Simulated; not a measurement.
The numbers below are computed, except where a source is named.
Task: All-electron atom: Cf LXII in [Kr] 4d1. Code: a radial shooting solver on a logarithmic mesh with Libxc functionals. Model: Dirac Kohn-Sham, PBE, spin-unpolarised, spherical densities, finite nucleus; open shells fill j = l - 1/2 first; Fermi nuclear charge, rms radius 5.84 fm (estimated from 0.836 A^(1/3) + 0.57 fm). Some entries of the table are withheld. Estimate them.

| orbital | occ. | eigenvalue (Ry) | <1/r> (bohr^-1) | <r> (bohr) |
|---|---|---|---|---|
| 1s1/2 | 2 | -10196.42 | 137.7 | 0.01240 |
| 2s1/2 | 2 | -2165.802 | 35.40 | 0.05112 |
| 2p1/2 | 2 | -2105.127 | 35.43 | 0.04096 |
| 2p3/2 | 4 | -1717.464 | 24.56 | 0.05201 |
| 3s1/2 | 2 | (1) | 12.97 | (2) |
| 3p1/2 | 2 | -716.8801 | 12.89 | 0.1232 |
| 3p3/2 | 4 | -623.0849 | 10.01 | 0.1419 |
| 3d3/2 | 4 | -581.3413 | 9.885 | 0.1217 |
| 3d5/2 | 6 | -562.8034 | 9.346 | 0.1271 |
| 4s1/2 | 2 | -353.7501 | 6.149 | 0.2647 |
| 4p1/2 | 2 | -341.4429 | (3) | 0.2592 |
| 4p3/2 | 4 | -309.6513 | (4) | 0.2864 |
| 4d3/2 | 1 | -291.2366 | 4.948 | 0.2725 |
| 4d5/2 | 0 | -284.8711 | 4.756 | 0.2797 |

Result: 
(1) 3s1/2 eigenvalue (Ry): -744.1945
(2) 3s1/2 <r> (bohr): 0.1319
(3) 4p1/2 <1/r> (bohr^-1): 6.072
(4) 4p3/2 <1/r> (bohr^-1): 5.068

Time and hardware: the run behind this took 0.08 s of wall time on one thread (processor not recorded).
